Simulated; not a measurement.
Input (PBE0/def2-TZVP):

Input:
```yaml
crystal:
  periodic: [false, false, false]
  atoms:
    - {symbol: Pb, position_ang: [-0.00000000, 0.00000000, -0.00000000]}
    - {symbol: H, position_ang: [1.02232937, 1.02969445, 0.99620867]}
    - {symbol: H, position_ang: [1.00998283, -1.02860803, -1.00983163]}
    - {symbol: H, position_ang: [-1.02359071, 1.00249564, -1.02231319]}
    - {symbol: H, position_ang: [-1.00872149, -1.00358207, 1.03593616]}
basis:
  gaussian:
    orbitals: def2-TZVP
hamiltonian:
  xc: {name: PBE0}
relax: {f_tol: 0.003, max_steps: 100}
```

Output:

```
Functional definition: PBE0
integrals: 0.01 GiB planned
606 factors; their error is unknown
mean field: 0.16 GiB planned
mean field evaluation 1: about -5311.1329 eV, gradient 9.0e0 eV
mean field evaluation 2: about -5311.3125 eV, gradient 4.7e0 eV
mean field evaluation 4: about -5311.3589 eV, gradient 6.4e-2 eV
mean field evaluation 8: about -5311.3940 eV, gradient 1.6e-3 eV
mean field -5311.39396402 eV, -195.1901279856 hartree, gradient 1.3e-5 eV, S^2 0.000000; 0 other end points of the search recorded, 0 dependent functions left out
the calculation of the forces begins
reference -5311.39400045 eV, -195.1901293245 hartree; 13, 13 occupied and 61, 61 virtual orbitals, 606 factors
relax step   1: F+E_penalty+E_count = -5311.39396402 eV  Δ(F+E_penalty+E_count) = +0.000e0 eV  max|allowed force component| = 7.551e-2 eV/Å  Δτ_max = 0.0000 Å  (24 SCF iters, accepted)
these checks for a lower state are left out or cut short: starts, cluster_reference, orbital_swaps, neighbouring_geometries, increment
integrals: 0.01 GiB planned
606 factors; their error is unknown
mean field: 0.16 GiB planned
mean field evaluation 16: about -5311.3596 eV, gradient 3.1e-3 eV
mean field -5311.39488953 eV, -195.1901619975 hartree, gradient 4.1e-6 eV, S^2 0.000000; 0 other end points of the search recorded, 0 dependent functions left out
the calculation of the forces begins
reference -5311.39492599 eV, -195.1901633372 hartree; 13, 13 occupied and 61, 61 virtual orbitals, 606 factors
relax step   2: F+E_penalty+E_count = -5311.39488953 eV  Δ(F+E_penalty+E_count) = -9.255e-4 eV  max|allowed force component| = 6.239e-2 eV/Å  Δτ_max = 0.0182 Å  (26 SCF iters, accepted)
these checks for a lower state are left out or cut short: starts, cluster_reference, orbital_swaps, neighbouring_geometries, increment
integrals: 0.01 GiB planned
606 factors; their error is unknown
mean field: 0.16 GiB planned
mean field -5311.39659177 eV, -195.1902245537 hartree, gradient 4.2e-6 eV, S^2 0.000000; 0 other end points of the search recorded, 0 dependent functions left out
the calculation of the forces begins
reference -5311.39662822 eV, -195.1902258930 hartree; 13, 13 occupied and 61, 61 virtual orbitals, 606 factors
relax step   3: F+E_penalty+E_count = -5311.39659177 eV  Δ(F+E_penalty+E_count) = -1.702e-3 eV  max|allowed force component| = 1.282e-3 eV/Å  Δτ_max = 0.0079 Å  (28 SCF iters, accepted)
integrals: 0.01 GiB planned
606 factors; their error is unknown
mean field: 0.16 GiB planned
mean field evaluation 32: about -5311.3966 eV, gradient 2.0e-5 eV
mean field -5311.39659177 eV, -195.1902245537 hartree, gradient 2.0e-5 eV, S^2 0.000000; 1 other end points of the search recorded, 0 dependent functions left out
the calculation of the forces begins
reference -5311.39662822 eV, -195.1902258930 hartree; 13, 13 occupied and 61, 61 virtual orbitals, 606 factors
Total energy: -5311.39662822 eV, -195.1902258930 hartree
Atom 0 at     0.000000    -0.000000    -0.000000 Å, force    -0.000000     0.000000     0.000000 eV/Å
Atom 1 at     1.016324     1.023646     0.990357 Å, force     0.001265     0.001274     0.001233 eV/Å
Atom 2 at     1.004050    -1.022566    -1.003900 Å, force     0.001250    -0.001273    -0.001250 eV/Å
Atom 3 at    -1.017578     0.996607    -1.016308 Å, force    -0.001267     0.001241    -0.001265 eV/Å
Atom 4 at    -1.002796    -0.997687     1.029851 Å, force    -0.001248    -0.001242     0.001282 eV/Å
Dipole moment:     0.000000     0.000000    -0.000000 e Å
```
